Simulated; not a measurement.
Born–Oppenheimer molecular dynamics of AlFH$_{3}$NSi (7 atoms, charge 0, multiplicity 1). It starts at the highest image of a converged band. Of that band: Neighbouring images differ by up to 1.3 eV, so the band resolves the path poorly. A vibrational analysis at the climbing image gives one clearly imaginary mode, 1487i cm⁻¹: a first-order saddle point.

These are results of RKS PBE0/def2-SVP, not measurements.

```yaml
ensemble: NVE (velocity Verlet)
time_step: 0.5 fs
steps_asked: 200
starting_velocities_drawn_for: 100 K
seed: 11073
```

Frames 2.5 fs apart, positions in Å.

Velocities at 50.0 fs (Å/ps):

```
F 4.55 6.00 0.45
Si 2.20 -2.43 -1.46
N -10.10 2.76 2.07
Al 3.57 -1.38 4.59
H -81.80 -36.65 -40.59
H 5.80 -26.83 -33.58
H -26.36 16.79 -45.50
```

```xyz
7
Properties=species:S:1:pos:R:3 time_fs=50.0 energy_less_start_eV=-0.913 T=1502
F -1.629 -1.496 0.480
Si -0.736 -1.240 -0.870
N 0.930 0.055 0.250
Al -0.325 1.303 -0.300
H 1.888 0.070 0.475
H 0.684 -0.506 1.147
H 0.204 2.839 -0.079
7
Properties=species:S:1:pos:R:3 time_fs=52.5 energy_less_start_eV=-0.887 T=1464
F -1.618 -1.482 0.482
Si -0.730 -1.245 -0.874
N 0.895 0.058 0.259
Al -0.317 1.300 -0.289
H 1.836 -0.012 0.368
H 0.679 -0.549 1.033
H 0.133 2.870 -0.195
7
Properties=species:S:1:pos:R:3 time_fs=55.0 energy_less_start_eV=-0.747 T=1255
F -1.607 -1.468 0.486
Si -0.723 -1.246 -0.880
N 0.852 0.056 0.269
Al -0.310 1.297 -0.280
H 1.990 -0.073 0.238
H 0.614 -0.608 0.962
H 0.060 2.880 -0.312
7
Properties=species:S:1:pos:R:3 time_fs=57.5 energy_less_start_eV=-0.604 T=1035
F -1.596 -1.456 0.492
Si -0.716 -1.245 -0.886
N 0.827 0.048 0.278
Al -0.306 1.296 -0.273
H 1.966 -0.097 0.104
H 0.518 -0.702 0.969
H -0.007 2.871 -0.424
7
Properties=species:S:1:pos:R:3 time_fs=60.0 energy_less_start_eV=-0.777 T=1290
F -1.585 -1.444 0.501
Si -0.708 -1.240 -0.894
N 0.821 0.027 0.291
Al -0.306 1.296 -0.270
H 1.740 -0.095 0.012
H 0.461 -0.725 0.954
H -0.058 2.853 -0.524
7
Properties=species:S:1:pos:R:3 time_fs=62.5 energy_less_start_eV=-0.625 T=1057
F -1.573 -1.435 0.511
Si -0.700 -1.232 -0.902
N 0.806 -0.001 0.311
Al -0.311 1.295 -0.270
H 1.658 -0.130 -0.101
H 0.463 -0.681 0.920
H -0.084 2.834 -0.609
7
Properties=species:S:1:pos:R:3 time_fs=65.0 energy_less_start_eV=-0.514 T=893
F -1.561 -1.426 0.521
Si -0.693 -1.220 -0.911
N 0.784 -0.025 0.330
Al -0.319 1.294 -0.273
H 1.756 -0.211 -0.232
H 0.478 -0.709 0.986
H -0.082 2.820 -0.673
7
Properties=species:S:1:pos:R:3 time_fs=67.5 energy_less_start_eV=-0.605 T=1036
F -1.548 -1.419 0.531
Si -0.688 -1.206 -0.919
N 0.777 -0.049 0.337
Al -0.332 1.291 -0.280
H 1.716 -0.279 -0.224
H 0.521 -0.778 1.115
H -0.051 2.811 -0.712
7
Properties=species:S:1:pos:R:3 time_fs=70.0 energy_less_start_eV=-0.815 T=1357
F -1.534 -1.412 0.540
Si -0.683 -1.188 -0.925
N 0.777 -0.085 0.343
Al -0.347 1.288 -0.289
H 1.571 -0.322 -0.096
H 0.626 -0.751 1.162
H 0.008 2.804 -0.724
7
Properties=species:S:1:pos:R:3 time_fs=72.5 energy_less_start_eV=-1.036 T=1695
F -1.520 -1.407 0.547
Si -0.679 -1.167 -0.928
N 0.764 -0.123 0.358
Al -0.364 1.283 -0.301
H 1.633 -0.404 -0.037
H 0.745 -0.653 1.163
H 0.089 2.789 -0.704
7
Properties=species:S:1:pos:R:3 time_fs=75.0 energy_less_start_eV=-0.912 T=1509
F -1.505 -1.403 0.552
Si -0.677 -1.145 -0.927
N 0.750 -0.159 0.364
Al -0.383 1.276 -0.316
H 1.792 -0.472 -0.024
H 0.832 -0.605 1.287
H 0.184 2.764 -0.654
7
Properties=species:S:1:pos:R:3 time_fs=77.5 energy_less_start_eV=-0.967 T=1595
F -1.490 -1.400 0.554
Si -0.675 -1.120 -0.922
N 0.751 -0.200 0.363
Al -0.401 1.269 -0.332
H 1.781 -0.450 0.039
H 0.872 -0.554 1.418
H 0.285 2.727 -0.575
```

Of the whole run (100 fs, mean temperature of the second half 1328 K): The conserved energy stayed within 1.2 meV per atom of its start (net change -0.28 meV per atom), so the integration is sound. The system heated up, since it started high on the potential surface and ran downhill. A run of 0.1 ps of so small a system gives no equilibrium averages. The orbitals stay closed-shell, which can raise the energy where a bond breaks towards radicals; this wasn't checked here.

Run time: 4.7 min on 1 thread of Intel(R) Xeon(R) 6975P-C (Granite Rapids) (shared host), peak memory 0.16 GiB.
